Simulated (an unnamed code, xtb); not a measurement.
C5H5ClO2: 5 structures ranked

5 gas-phase structures of C5H5ClO2, from a drawn sample of its isomers (lower ones may exist). Each was relaxed with GFN2-xTB; where two conformers were screened, the lower at r2SCAN-D4/def2-SVP is listed:

A. `O=C1C=C(CCl)CO1`, a singlet
B. `CC1=COC(Cl)=CO1`, a singlet
C. `Cc1coc(O)c1Cl`, a singlet
D. `CC1=C(Cl)CC(=O)O1`, a singlet
E. `O=CC1=C(Cl)OCC1`, a singlet

Problem. Which do you expect lowest at r2SCAN-D4/def2-SVP, and how would the others follow?

Solution. Calculated order at r2SCAN-D4/def2-SVP: D (0.0), A (2.7), C (15.4), E (20.1), B (44.8) kcal/mol.

Energies above the lowest of each column, in kcal/mol; the last columns are at B3LYP/def2-SVP geometries and were run for some of them only (a dash: not run or not comparable):

| structure | GFN2-xTB | HF/STO-3G | r2SCAN-D4/def2-SVP | B3LYP/def2-SVP | CCSD(T)/def2-SVP + ΔMP2/def2-TZVPP |
| --- | --- | --- | --- | --- | --- |
| D | 0.0 | 0.0 | 0.0 | 0.0 | 0.0 |
| A | 9.2 | 5.4 | 2.7 | 1.9 | 0.6 |
| C | 4.2 | 11.0 | 15.4 | 15.4 | – |
| E | 21.9 | 20.5 | 20.1 | – | – |
| B | 28.9 | 29.2 | 44.8 | – | – |

Every level run on D puts it lowest or level with the lowest. Some further structures that were screened fall inside this span and aren't listed. Flexible structures stand in one conformer each, not always the lowest. Frequencies (GFN2-xTB) were run for A, D alone. ΔMP2 is the change of the MP2 energy from the smaller to the larger basis.

Over these structures GFN2-xTB departs from r2SCAN-D4/def2-SVP by 7.8 kcal/mol on average once a common shift is removed. The r2SCAN-D4/def2-SVP energy: about 0.78 s on a shared host (unnamed code).

Hardware for the timed runs behind this: 4 threads of AMD EPYC 9R45 (Zen 5). The machines were shared with other jobs. The unnamed code was a development build.
